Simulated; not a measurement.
Reactions of CH$_{7}$NSeSi, SMILES `C[SiH](N)[SeH]`.

Program: an electronic-structure code. Geometries: PBE0-D4/def2-TZVP. ΔE: electronic, gas phase. CCSD(T)/CBS is the MP2 limit (def2-TZVPP, def2-QZVPP) plus CCSD(T) − MP2 in def2-TZVPP, frozen cores. For Br, Ga, Se outer-core shells are correlated without core-valence functions, which leaves a few kJ/mol of doubt a bond. Scalar relativity is left out up to krypton. One conformer a species, not always the lowest.

```csv
reaction,HF/CBS(def2) (eV),CCSD(T)/CBS(def2) (eV)
`C[SiH](N)[SeH]` + `Br[SiH]1[NH][AlH]1` → `[SeH][SiH]1[NH][AlH]1` + `C[SiH](N)Br`,-0.09,-0.11
`C[SiH](N)[SeH]` + `ClC1=NCO1` → `[SeH]C1=NCO1` + `C[SiH](N)Cl`,-0.75,-0.68
`C[SiH](N)[SeH]` + `C[SiH]1[NH][AlH]1` → `N[SiH2][SeH]` + `[CH3][Al]1[NH][SiH]1C`,0.00,0.00
`C[SiH](N)[SeH]` + `N[SiH2]F` → `C[Si@H](N)[Si@@H](N)F` + H₂Se,1.04,0.93
`C[SiH](N)[SeH]` + `CO[SiH2]F` → `CO[SiH](F)[SeH]` + `C[SiH2]N`,0.12,0.11
`C[SiH](N)[SeH]` + `OC[SiH2]F` → `COC[SiH2]F` + `N[SiH2][SeH]`,0.82,0.97
`C[SiH](N)[SeH]` + `CSC` → `CSC[SeH]` + `C[SiH2]N`,1.28,1.21
`C[SiH](N)[SeH]` + `C#[C][GaH2]` → `C#C[SeH]` + `C[SiH](N)[GaH2]`,1.75,1.63
```

Largest T1 diagnostic: 0.014, for `ClC1=NCO1`.

Wall-clock times of runs on species here: PBE0-D4/def2-TZVP vibrational analysis (17 runs), 4.5 s to 2.8 min each. They ran on 2 to 4 threads of various AMD EPYC, Arm Neoverse and Intel Xeon processors (where recorded), plus one NVIDIA H100 GPU for one of the runs. Some shared hosts and GPUs; development build.
